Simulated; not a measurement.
Neutral molybdenum, 42 electrons, occupied as [Kr] 4d3 5s1 5p2 (not the ground configuration). Calculated with a radial shooting solver on a logarithmic mesh with Libxc functionals: Dirac Kohn-Sham, BLYP, spin-unpolarised, spherical densities, point nucleus; open shells are shared between the two j in proportion to 2j + 1.

Unscreened Slater integrals over Kohn-Sham orbitals (eV). Large and small components are both included.

integral           value
F0(5p3/2,5p3/2)   5.8905
F2(5p3/2,5p3/2)   3.0923
F0(5p3/2,5p1/2)   5.9754
G2(5p3/2,5p1/2)   3.1323
F0(5p3/2,5s1/2)   6.6430
G1(5p3/2,5s1/2)   4.0515
F0(5p3/2,4d5/2)   7.4329
F2(5p3/2,4d5/2)   2.1323
G1(5p3/2,4d5/2)   1.0117
G3(5p3/2,4d5/2)  0.79660
F0(5p1/2,5p1/2)   6.0649
F0(5p1/2,5s1/2)   6.7728
G1(5p1/2,5s1/2)   4.2502
F0(5p1/2,4d5/2)   7.6268
G3(5p1/2,4d5/2)  0.87384
F0(5s1/2,5s1/2)   7.8593
F0(5s1/2,4d5/2)   9.4423
G2(5s1/2,4d5/2)   1.9554
F0(4d5/2,4d5/2)   14.361
F2(4d5/2,4d5/2)   7.1152
F4(4d5/2,4d5/2)   4.6208

Timing: the run behind this took 0.18 s (wall time) on one thread (processor not recorded).
